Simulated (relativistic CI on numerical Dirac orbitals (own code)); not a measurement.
Method of calculation: Dirac-Coulomb-Breit CI, separate exchange-only KLI orbitals for each configuration, model QED (radiative potential, 1s self-energy scaled to tabulated hydrogen-like ionisation energies), unscaled Slater integrals (own radial code, finite nucleus).

The strongest absorption lines from the ground level of an ion, among the configurations computed and to levels below about 20700 eV (vacuum wavelength in Å, gf): 0.6033 (0.23), 0.7086 (0.48), 0.7440 (0.21), 0.7633 (0.96), 0.7859 (0.3), 0.9310 (2.3), 0.9483 (0.12), 1.0507 (0.19).

Problem. Which ion is it?
A. Os⁶⁶⁺
B. Fm⁹⁰⁺
C. Ra⁷⁸⁺
D. Pb⁷²⁺

Solution. C. Ra⁷⁸⁺ has 10 electrons and the ground level 2s2.2p6 1S_0; the strongest line goes to 2s2.2p5.3d 1P°_1. The pattern of lines fixes the number of electrons, and along that sequence the line energies rise steadily with the charge (about as its square where n changes within one kind of shell, about linearly where n is kept but much faster in heavy ions where fine structure, which grows about as Z⁴, sets the gap, and irregularly where shells cross), which fixes Z. Configurations outside the model, such as inner-shell arrays, can give stronger lines. At this charge energies of transitions that change n are usually good to better than 1 %, and those within a shell (Δn = 0) to a few per cent.

LS names give the leading component of a level, which can be under half, so a name can repeat, a term be missing and a line seem to break the LS rules.

The run behind this took 0.43 s of wall time on one thread (processor not recorded).
